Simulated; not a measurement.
A set of 12 reactions (group exchange), with CCSD(T)/CBS values in kJ/mol:

| reaction | ΔE |
| --- | --- |
| `O=CO[SiH2][SiH2]O` + `[SiH3]Cl` → `O[SiH2][SiH2][SiH2]Cl` + `O=CO` | 85.2 |
| `O/C=N/[SiH2]Cl` + `C#COCC` → `CCO[SiH2]Cl` + `C#C/N=C/O` | -75.0 |
| `FC(Cl)[TeH]` + `CC(O)[SeH]` → `CC([SeH])[TeH]` + `OC(F)Cl` | -69.1 |
| `B[SiH2][B](O)[AlH2]` + `NC[SiH3]` → `NC[SiH2][AlH2]` + `B[SiH2]BO` | -42.3 |
| `[SiH3][SiH2][NH][GeH3]` + `O[SiH2][SeH]` → `O[SiH]([SiH3])[SeH]` + `[SiH3][NH][GeH3]` | -1.7 |
| `[SiH3]B[SiH2]Cl` + SiH₄ → `[SiH3]B[SiH2][SiH3]` + HCl | 81.8 |
| `ClBB[SeH]` + `COCO` → `OCOB[SeH]` + `CBCl` | -216.1 |
| `CC[O][GaH2]` + `CB[SiH3]` → `CB[SiH2]CC` + `[OH][GaH2]` | -79.3 |
| `FC[SiH3]` + `OCBF` → `OC([SiH3])BF` + `CF` | -13.1 |
| `[AlH2][O]P` + `N[SiH3]` → `N[SiH2]P` + `[OH][AlH2]` | -31.7 |
| `CCCCO` + `CCCS` → `CCCCCCCS` + H₂O | -46.3 |
| `ClC[SiH2][SbH2]` + `CCF` → `FCCCCl` + `[SiH3][SbH2]` | 23.6 |

Computed with an electronic-structure code on PBE0-D4/def2-TZVP structures; ΔE is electronic, products minus reactants. CCSD(T)/CBS adds triple-zeta CCSD(T) − MP2 to the extrapolated MP2 energy (def2 sets, frozen cores). This one scheme is used for every species. Double bonds are as drawn, so ΔE can hold a change between cis and trans. DFT in def2-TZVPP. B3LYP here is the variant with VWN-RPA as its local correlation; programs differ in this. def2 core potentials past Kr. For Ga, Ge, Sb, Se, Te outer-core shells are correlated without core-valence functions, which leaves a few kJ/mol of doubt a bond. Scalar relativity is left out up to krypton. One conformer a species, not always the lowest.

**Question.** Give the mean, mean absolute and largest difference (level minus CCSD(T)/CBS, kJ/mol) for: PBE-D4, r2SCAN-D4, B3LYP-D4, ωB97X-V, ωB97M-V, PBE, PBE0, HF/def2-TZVPP, MP2/def2-TZVPP, SCS-MP2/def2-TZVPP, CCSD/def2-TZVPP, CCSD(T)/def2-TZVPP, MP2/def2-QZVPP, HF/CBS(def2). (Estimate.)

**Answer.** Computed: 
```json
{"level": "PBE-D4", "mean": "-0.8", "mean absolute": "8.8", "largest": "-24.1"}
{"level": "r2SCAN-D4", "mean": "0.9", "mean absolute": "4.8", "largest": "16.1"}
{"level": "B3LYP-D4", "mean": "3.2", "mean absolute": "3.7", "largest": "12.5"}
{"level": "ωB97X-V", "mean": "2.6", "mean absolute": "4.1", "largest": "11.1"}
{"level": "ωB97M-V", "mean": "2.5", "mean absolute": "3.5", "largest": "8.0"}
{"level": "PBE", "mean": "0.6", "mean absolute": "9.2", "largest": "-25.4"}
{"level": "PBE0", "mean": "-0.1", "mean absolute": "6.0", "largest": "-19.2"}
{"level": "HF/def2-TZVPP", "mean": "8.1", "mean absolute": "14.3", "largest": "31.7"}
{"level": "MP2/def2-TZVPP", "mean": "-2.2", "mean absolute": "3.9", "largest": "-10.4"}
{"level": "SCS-MP2/def2-TZVPP", "mean": "1.3", "mean absolute": "4.7", "largest": "10.3"}
{"level": "CCSD/def2-TZVPP", "mean": "0.9", "mean absolute": "3.0", "largest": "-7.0"}
{"level": "CCSD(T)/def2-TZVPP", "mean": "0.0", "mean absolute": "1.9", "largest": "3.8"}
{"level": "MP2/def2-QZVPP", "mean": "-2.0", "mean absolute": "4.5", "largest": "-9.5"}
{"level": "HF/CBS(def2)", "mean": "8.6", "mean absolute": "14.8", "largest": "34.6"}
```

The largest T1 diagnostic in the set is 0.020, for `B[SiH2][B](O)[AlH2]` (customary mark 0.02).

CCSD(T)/CBS is a level of theory with its own doubt, and the functionals carry their triple-zeta basis error, so these figures describe this set and don't rank the functionals.

Wall-clock times of runs on species here (2 to 24 atoms): PBE-D4/def2-TZVPP single point (48 runs), 0.25 to 6.5 s each on 2 to 4 threads, plus one NVIDIA H100 GPU for 2 of the runs; B3LYP-D4/def2-TZVPP single point (48 runs), 0.25 to 13 s each on 2 to 4 threads, plus one NVIDIA H100 GPU for 2 of the runs; wB97X-V/def2-TZVPP single point (48 runs), 0.5 to 16 s each on 2 to 4 threads, plus one NVIDIA H100 GPU for 2 of the runs; CCSD(T)/def2-QZVPP single point (12 runs), 0.95 s to 8 min each on 2 to 4 threads, plus one NVIDIA H100 GPU for 4 of the runs; PBE0-D4/def2-TZVP relaxation (48 runs), 0.65 s to 3.3 min each on 2 to 4 threads, plus one NVIDIA H100 GPU for 2 of the runs; PBE0-D4/def2-TZVP vibrational analysis (30 runs), 0.8 s to 5.2 min each on 2 to 4 threads. They ran on various AMD EPYC, Arm Neoverse and Intel Xeon processors (where recorded). Some hosts and some GPUs were shared, and the program was a development build.
